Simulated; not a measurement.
Reaction (hydrogenolysis of a B–N bond): `NB(Cl)CF` + H₂ → `FCBCl` + NH₃

Gas-phase electronic energies from the program, PBE0-D4/def2-TZVP geometries. CCSD(T)/CBS is the MP2 limit (def2-TZVPP, def2-QZVPP) plus CCSD(T) − MP2 in def2-TZVPP, frozen cores. This one scheme is used for every species. Functionals use def2-TZVPP. B3LYP here is the variant with VWN-RPA as its local correlation; programs differ in this. HSE06 is defined as in plane-wave codes. Each species was taken in one conformer, which may not be the lowest.

`NB(Cl)CF`:

```xyz
9

N    -1.438   -0.164    0.195
B    -0.236   -0.050   -0.490
Cl   -0.249   -0.059   -2.255
C     1.127    0.142    0.289
F     2.237   -0.229   -0.448
H    -1.498   -0.190    1.198
H    -2.325   -0.222   -0.275
H     1.139   -0.430    1.225
H     1.244    1.201    0.561
```

H₂:

Z-matrix (Å, degrees):
```
H
H 1 0.746
```

`FCBCl`:

Z-matrix (Å, degrees):
```
C
B 1 1.557
F 1 1.379 2 115.8
H 1 1.101 2 108.9 3 122.8
H 1 1.101 2 108.9 3 -122.8
Cl 2 1.731 1 122.1 3 0.0
H 2 1.193 1 119.3 3 -180.0
```

NH₃:

Cartesian coordinates in Å:
```
N -0.155 0.222 -0.077
H -0.329 -0.581 -0.668
H 0.837 0.420 -0.129
H -0.352 -0.061 0.875
```

| level | ΔE (kcal/mol) | difference from CCSD(T)/CBS |
| --- | --- | --- |
| LDA (SPW92) | 27.8 | 3.1 |
| PBE-D4 | 25.4 | 0.7 |
| revPBE-D4 | 26.1 | 1.4 |
| BLYP-D4 | 25.7 | 1.0 |
| B97M-V | 24.4 | -0.3 |
| B3LYP-D4 | 25.3 | 0.6 |
| HSE06-D4 | 25.0 | 0.3 |
| ωB97X-V | 24.7 | 0.0 |
| PBE-QIDH | 24.9 | 0.2 |
| B3LYP | 23.5 | -1.2 |
| r2SCANh | 25.5 | 0.8 |
| CCSD/def2-SVP | 26.6 | 1.9 |
| CCSD(T)/def2-SVP | 27.3 | 2.6 |
| MP2/def2-TZVPP | 26.0 | 1.3 |
| SCS-MP2/def2-TZVPP | 24.7 | 0.0 |
| SCS-MP2/def2-QZVPP | 24.8 | 0.1 |
| CCSD(T)/CBS | 24.7 | 0 |

Largest T1 diagnostic among the species: 0.012.

The D4 term adds +1.8 kcal/mol with B3LYP and +1.0 kcal/mol with PBE0; it sums over pairs of atoms, weighted by their polarisabilities, and B3LYP, whose exchange is more repulsive, gets the larger term. In def2-TZVPP, CCSD(T) changes the Hartree–Fock value by +3.5 kcal/mol (the triples alone add +0.8 kcal/mol) and MP2 changes it by +4.9 kcal/mol. Leaving LDA and LC-ωPBE aside and taking each functional with its dispersion term where it has one, the values spread over 1.7 kcal/mol, from B97M-V to revPBE-D4. LDA lies +3.5 kcal/mol from PBE without D4.

CCSD(T)/CBS has its own doubt, a few kJ/mol and more with outer-core shells, so smaller differences from it don't rank the levels.

Wall times of runs on species here (2 to 9 atoms): revPBE-D4/def2-TZVPP single point (4 runs), 0.1 to 2.8 s each; PBE0-D4/def2-TZVPP single point (4 runs), 0.05 to 4.1 s each; B3LYP-D4/def2-TZVPP single point (4 runs), 0.1 to 6.5 s each; B97M-V/def2-TZVPP single point (4 runs), 0.15 to 14 s each; PBE0-D4/def2-TZVP relaxation (4 runs), 0.15 to 66 s each; PBE0-D4/def2-TZVP vibrational analysis (4 runs), 0.15 s to 2.9 min each. They ran on 2 threads of AMD EPYC 7R13 or Arm Neoverse V1 (where recorded). Some hosts were shared with other jobs. The program was a development build.
